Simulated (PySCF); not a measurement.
Isomers of C4H9ClSi, mass 120.016 u with the commonest isotopes. Level of theory: PBE0-D3(BJ)/def2-SVP geometry optimisation, gas phase (PySCF). One conformer each, none proved a minimum here; rigid rotors.

Task: Order these by rotational constant A, largest first.
A. `[SiH3:1][C@H:2]1[CH2:3][C@H:4]([Cl:5])[CH2:6]1` with Si1–C2–C3–C4 99°, C2–C3–C4–Cl5 141°, C3–C4–C6–C2 -19°, Si1–C2–C6–C4 -99°
B. `[Cl:1][SiH:2]1[CH2:3][CH2:4][CH2:5][CH2:6]1` with Cl1–Si2–C3–C4 125°, Si2–C3–C4–C5 -33°, C3–C4–C5–C6 50°, C4–C5–C6–Si2 -39°
C. `[Cl:1][SiH2:2][CH:3]1[CH2:4][CH2:5][CH2:6]1` with Cl1–Si2–C3–C4 -168°, Si2–C3–C4–C5 140°, C3–C4–C5–C6 -18°, C4–C5–C6–C3 18°, Si2–C3–C6–C5 -140°

Result: A (6998 MHz), C (5646 MHz), B (4216 MHz).

Task: Order these by rotational constant B, largest first.
A. `[Cl:1][SiH2:2][CH:3]1[CH2:4][CH2:5][CH2:6]1` with Cl1–Si2–C3–C4 -168°, Si2–C3–C4–C5 140°, C3–C4–C5–C6 -18°, C4–C5–C6–C3 18°, Si2–C3–C6–C5 -140°
B. `[SiH3:1][C@H:2]1[CH2:3][C@H:4]([Cl:5])[CH2:6]1` with Si1–C2–C3–C4 99°, C2–C3–C4–Cl5 141°, C3–C4–C6–C2 -19°, Si1–C2–C6–C4 -99°
C. `[Cl:1][SiH:2]1[CH2:3][CH2:4][CH2:5][CH2:6]1` with Cl1–Si2–C3–C4 125°, Si2–C3–C4–C5 -33°, C3–C4–C5–C6 50°, C4–C5–C6–Si2 -39°

Result: C (1523 MHz), A (1149 MHz), B (1018 MHz).

Task: Order these by rotational constant C, largest first.
A. `[Cl:1][SiH:2]1[CH2:3][CH2:4][CH2:5][CH2:6]1` with Cl1–Si2–C3–C4 125°, Si2–C3–C4–C5 -33°, C3–C4–C5–C6 50°, C4–C5–C6–Si2 -39°
B. `[SiH3:1][C@H:2]1[CH2:3][C@H:4]([Cl:5])[CH2:6]1` with Si1–C2–C3–C4 99°, C2–C3–C4–Cl5 141°, C3–C4–C6–C2 -19°, Si1–C2–C6–C4 -99°
C. `[Cl:1][SiH2:2][CH:3]1[CH2:4][CH2:5][CH2:6]1` with Cl1–Si2–C3–C4 -168°, Si2–C3–C4–C5 140°, C3–C4–C5–C6 -18°, C4–C5–C6–C3 18°, Si2–C3–C6–C5 -140°

Result: A (1357 MHz), C (1011 MHz), B (990.9 MHz).

```csv
SMILES,point group,Ia (u·Å²),Ib (u·Å²),Ic (u·Å²),κ,μa (D),μb (D),μc (D)
[SiH3][C@H]1C[C@H](Cl)C1,Cs,72.22,496.51,510.04,-0.99,1.34,0.00,0.50
Cl[SiH]1CCCC1,C1,119.87,331.77,372.32,-0.88,2.02,0.04,0.40
Cl[SiH2]C1CCC1,C1,89.51,439.68,499.74,-0.94,2.05,0.47,0.16
```

Time and hardware: 3 timed runs behind this (PBE0-D3(BJ)/def2-SVP geometry optimisation; inputs of 15 atoms) took 81 s to 4.4 min of wall time each, on one thread of AMD EPYC 9R14 (where recorded). Some hosts were shared with other jobs, which can slow a run.
